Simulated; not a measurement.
Other settings, tried on GaH2(nPr) (C₃H₉Ga).

```yaml
crystal:
  periodic: [false, false, false]
  atoms:
    - {symbol: Ga, position_ang: [1.160980, 1.955786, 0.772476]}
    - {symbol: H, position_ang: [2.737575, 1.983468, 0.798502]}
    - {symbol: H, position_ang: [0.382601, 3.324985, 0.687766]}
    - {symbol: C, position_ang: [0.174403, 0.240821, 0.775875]}
    - {symbol: C, position_ang: [-0.162122, -0.241999, -0.640417]}
    - {symbol: C, position_ang: [-0.929428, -1.558062, -0.660992]}
    - {symbol: H, position_ang: [-0.758026, 0.363956, 1.354137]}
    - {symbol: H, position_ang: [0.774199, -0.525374, 1.296495]}
    - {symbol: H, position_ang: [0.765221, -0.360448, -1.229956]}
    - {symbol: H, position_ang: [-0.754261, 0.525878, -1.170593]}
    - {symbol: H, position_ang: [-1.884631, -1.466262, -0.119199]}
    - {symbol: H, position_ang: [-1.155939, -1.882720, -1.689031]}
    - {symbol: H, position_ang: [-0.350562, -2.360018, -0.175051]}
basis:
  gaussian: {orbitals: 6-31G}
hamiltonian: {xc: {name: B2GP-PLYP}}
accuracy: high
scf: {lower_state_search: light}
output: {forces: true}
```

```sh
$ dft run in.yaml --threads 4 --pin off --events-out ev --progress --plain --max-ram 3916MiB
```

It prints (some lines left out):

```
Functional definition: B2GP-PLYP
1801 factors; integrals over basis functions are off by at most 6.5e-9 eV
mean field evaluation 1: about -55595.9275 eV, gradient 3.5e1 eV
mean field evaluation 2: about -55595.9818 eV, gradient 3.5e1 eV
mean field evaluation 4: about -55599.0042 eV, gradient 2.2e0 eV
mean field evaluation 8: about -55599.0176 eV, gradient 4.6e-2 eV
mean field evaluation 16: about -55599.0176 eV, gradient 5.7e-6 eV
mean field -55599.01761460 eV, -2043.2262109690 hartree, gradient 9.4e-8 eV, S^2 0.000000; 0 other end points of the search recorded, 0 dependent functions left out
12 core orbitals not correlated: weight in the atoms' cores, before any rotation towards them, 1.000 or more for the frozen orbitals, at most 0.000 for the correlated occupied ones
reference -55599.01763718 eV, -2043.2262117986 hartree; 17, 17 occupied and 45, 45 virtual orbitals, 1801 factors
second order -15.43245267 eV of doubles, -0.00000000 eV of singles
Total energy: -55604.57332014 eV, -2043.4303793816 hartree
Atom 0 at     1.160980     1.955786     0.772476 Å, force    -0.037597    -0.074102    -0.005025 eV/Å
Atom 1 at     2.737575     1.983468     0.798502 Å, force     0.023662     0.010989     0.000335 eV/Å
Atom 2 at     0.382601     3.324985     0.687766 Å, force    -0.004599     0.023849    -0.004975 eV/Å
Atom 3 at     0.174403     0.240821     0.775875 Å, force     0.041832     0.034801     0.594172 eV/Å
Atom 4 at    -0.162122    -0.241999    -0.640417 Å, force     0.181803     0.355106    -0.570386 eV/Å
Atom 5 at    -0.929428    -1.558062    -0.660992 Å, force    -0.321761    -0.555219     0.017711 eV/Å
Atom 6 at    -0.758026     0.363956     1.354137 Å, force     0.164268    -0.034751    -0.131251 eV/Å
Atom 7 at     0.774199    -0.525374     1.296495 Å, force    -0.117680     0.135693    -0.124196 eV/Å
Atom 8 at     0.765221    -0.360448    -1.229956 Å, force    -0.161425    -0.000922     0.119982 eV/Å
Atom 9 at    -0.754261     0.525878    -1.170593 Å, force     0.086852    -0.145572     0.112667 eV/Å
Atom 10 at    -1.884631    -1.466262    -0.119199 Å, force     0.198262     0.000713    -0.110661 eV/Å
Atom 11 at    -1.155939    -1.882720    -1.689031 Å, force     0.049262     0.073377     0.201899 eV/Å
Atom 12 at    -0.350562    -2.360018    -0.175051 Å, force    -0.102879     0.176039    -0.100271 eV/Å
Dipole moment:    -0.082866    -0.142208     0.003878 e Å
```

Run time 8 s (4 threads of Arm Neoverse V2 on a shared host).

The 6-31G sets use Cartesian d functions. Correlated methods freeze 12 core orbitals; core or outer-core shells of Ga are correlated, in sets that lack core-valence functions.
